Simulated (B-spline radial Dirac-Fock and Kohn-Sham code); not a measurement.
**X-ray emission lines of Pa⁵⁹⁺**

System: Pa⁵⁹⁺ in the configuration [Ar] 3d10 4s2 4p2.

Model: ΔSCF Dirac-Fock with Breit, self-energy and vacuum polarisation, finite nucleus, configuration average. Program: a radial finite-basis atomic code. A line energy is the difference of two single-hole energies; the list is a selection of electric-dipole transitions between resolved j subshells. No correlation.

```tsv
line	energy (eV)	wavelength (Å)
Kβ1 (K-M3)	108690.7	0.11407
Kβ3 (K-M2)	107819.8	0.11499
Kα1 (K-L3)	95927.8	0.12925
Kα2 (K-L2)	92330.1	0.13428
Lγ5 (L2-N1)	19617.7	0.63200
Lβ3 (L1-M3)	17148.2	0.72302
Lβ1 (L2-M4)	16884.8	0.73429
Lβ4 (L1-M2)	16277.3	0.76170
Lβ6 (L3-N1)	16020.0	0.77394
Lη (L2-M1)	15142.9	0.81876
Lα1 (L3-M5)	13464.8	0.92080
Lα2 (L3-M4)	13287.1	0.93312
```

Values without a named source are computed, but for edge energies of neutral atoms, which are taken from tables.
